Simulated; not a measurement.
Several settings on one geometry of trans-[Co(NH3)2(acac)2]+ (C10H20CoN2O4⁺) (that of the charge 1 singlet, r2SCAN-D4/def2-SVP). The program on 2 threads of AMD EPYC 7R13 on a shared host and a share (18 GiB) of an NVIDIA H100 80GB HBM3; times are rough.

Cartesian coordinates in Å:
```
Co 0.000 0.000 -0.001
N -0.126 -0.135 1.937
H -0.835 -0.814 2.232
H -0.375 0.773 2.339
H 0.773 -0.430 2.328
N 0.126 0.134 -1.939
H 0.830 0.819 -2.234
H -0.775 0.422 -2.331
H 0.383 -0.772 -2.339
O 1.878 -0.112 0.109
C 2.682 0.877 -0.016
C 4.136 0.508 -0.016
C 2.288 2.222 -0.134
C 0.955 2.656 -0.006
C 0.629 4.120 0.007
O -0.056 1.879 0.121
H 4.790 1.383 -0.108
H 4.375 -0.033 0.914
H 4.336 -0.193 -0.843
H 3.066 2.979 -0.240
H 1.522 4.748 -0.094
H 0.109 4.369 0.946
H -0.077 4.345 -0.808
O -1.878 0.112 -0.111
C -2.682 -0.877 0.017
C -4.136 -0.507 0.014
C -2.288 -2.222 0.139
C -0.955 -2.655 0.006
C -0.629 -4.119 -0.004
O 0.056 -1.879 -0.123
H -4.790 -1.380 0.136
H -4.332 0.219 0.818
H -4.380 0.003 -0.932
H -3.066 -2.978 0.247
H -1.521 -4.748 0.108
H 0.084 -4.341 0.806
H -0.118 -4.372 -0.946
```

Totals from different functionals, basis sets or treatments of relativity can't be compared as stabilities.

Scalar relativity in a set contracted without it gives distorted totals.

The spins typed aren't always the lowest for that charge.

Problem. Give the basis size and estimate the energy, ⟨S²⟩ and time of these runs.

```tsv
run	method	charge	state	further keys
1	ROKS revPBE0-D3(BJ)/aug-cc-pVDZ	1	triplet	fitting: {mean_field: def2-universal-jkfit}; forces asked
2	RKS PBEsol/cc-pVDZ	1	singlet	final_grid: {core_spheres: 5, valence_spheres: 4, degree: 11}; scf: {omitted_lower_state_checks: [starts]}
3	UKS RPBE/def2-TZVP	1	triplet	fitting: {mean_field: def2-universal-jkfit}; pseudopotentials: {relativity: scalar}; scf: {lower_state_search: off}
```

Solution. 
```tsv
run	functions	energy (Eh)	⟨S²⟩	wall time
1	607	-2185.9116	–	31 s
2	367	-2180.8615	–	3.3 s
3	661	-2195.4614	2.02	9 s
```

The restricted singlet is unstable towards broken spin symmetry in Hartree–Fock (as tested in another run); at RKS PBEsol/cc-pVDZ this wasn't settled.
